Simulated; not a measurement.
The numbers below are computed, except where a source is named.
The seaborgium ion Sg0.1+, configuration [Xe] 4f14 5d10 5f14 6s1.9 6p6 6d4 7s2 (fractional occupations, a model configuration).

Code: a radial shooting solver on a logarithmic mesh with Libxc functionals. Model: Dirac Kohn-Sham, LDA (Slater exchange, Perdew-Wang correlation), spin-unpolarised, spherical densities, point nucleus; open shells fill j = l - 1/2 first.

Energy parts (eV):
| part | energy |
|---|---|
| total | -1110445.25 |
| kinetic | 1518285.61 |
| electron-nucleus | -3015196.27 |
| Hartree | 403071.64 |
| exchange-correlation | -16606.24 |

Orbitals (lengths in bohr, moments of r in powers of bohr; r(90%) holds 90 % of the orbital's charge):
1s1/2: occ. 2; eigenvalue (eV) -165820.4; r(90%) 0.0205; small-component weight 1.81e-01
2s1/2: occ. 2; eigenvalue (eV) -32813.62; r(90%) 0.0715; small-component weight 4.39e-02
2p1/2: occ. 2; eigenvalue (eV) -31749.43; r(90%) 0.0610; small-component weight 4.40e-02
2p3/2: occ. 4; eigenvalue (eV) -23761.59; r(90%) 0.0775; small-component weight 3.45e-02
3s1/2: occ. 2; eigenvalue (eV) -8642.203; r(90%) 0.174; small-component weight 1.53e-02
3p1/2: occ. 2; eigenvalue (eV) -8165.594; r(90%) 0.167; small-component weight 1.53e-02
3p3/2: occ. 4; eigenvalue (eV) -6257.922; r(90%) 0.197; small-component weight 1.24e-02
3d3/2: occ. 4; eigenvalue (eV) -5560.594; r(90%) 0.175; small-component weight 1.24e-02
3d5/2: occ. 6; eigenvalue (eV) -5213.975; r(90%) 0.183; small-component weight 1.17e-02
4s1/2: occ. 2; eigenvalue (eV) -2382.555; r(90%) 0.362; small-component weight 5.86e-03
4p1/2: occ. 2; eigenvalue (eV) -2160.914; r(90%) 0.361; small-component weight 5.75e-03
4p3/2: occ. 4; eigenvalue (eV) -1629.433; r(90%) 0.418; small-component weight 4.65e-03
4d3/2: occ. 4; eigenvalue (eV) -1296.475; r(90%) 0.417; small-component weight 4.43e-03
4d5/2: occ. 6; eigenvalue (eV) -1206.255; r(90%) 0.432; small-component weight 4.20e-03
4f5/2: occ. 6; eigenvalue (eV) -767.4684; r(90%) 0.419; small-component weight 3.85e-03
4f7/2: occ. 8; eigenvalue (eV) -741.5726; r(90%) 0.426; small-component weight 3.75e-03
5s1/2: occ. 2; eigenvalue (eV) -578.3877; r(90%) 0.712; small-component weight 2.14e-03
5p1/2: occ. 2; eigenvalue (eV) -484.0450; r(90%) 0.735; small-component weight 2.02e-03
5p3/2: occ. 4; eigenvalue (eV) -338.2758; r(90%) 0.854; small-component weight 1.59e-03
5d3/2: occ. 4; eigenvalue (eV) -204.5817; r(90%) 0.936; small-component weight 1.35e-03
5d5/2: occ. 6; eigenvalue (eV) -183.5061; r(90%) 0.976; small-component weight 1.26e-03
5f5/2: occ. 6; eigenvalue (eV) -31.4271; r(90%) 1.32; small-component weight 8.01e-04
5f7/2: occ. 8; eigenvalue (eV) -27.7201; r(90%) 1.36; small-component weight 7.64e-04
6s1/2: occ. 1.9; eigenvalue (eV) -90.8768; r(90%) 1.53; small-component weight 5.59e-04
6p1/2: occ. 2; eigenvalue (eV) -60.5759; r(90%) 1.70; small-component weight 4.65e-04
6p3/2: occ. 4; eigenvalue (eV) -35.3483; r(90%) 2.10; small-component weight 3.09e-04
6d3/2: occ. 4; eigenvalue (eV) -5.0531; r(90%) 3.54; small-component weight 1.28e-04
6d5/2: occ. 0; eigenvalue (eV) -3.6858; r(90%) 3.97; small-component weight 1.04e-04
7s1/2: occ. 2; eigenvalue (eV) -7.4931; r(90%) 4.39; small-component weight 6.75e-05

The highest occupied level is 6d3/2 at -5.053 eV. The density falls to 0.001 e/bohr^3 at r = 4.73 bohr. Summed over all electrons, <r^2> = 82.95 bohr^2, which gives a Langevin (diamagnetic) susceptibility term of -65.7 x 10^-6 cm^3/mol.

Time and hardware: the run behind this needed 0.26 s of wall time on one thread (processor not recorded).
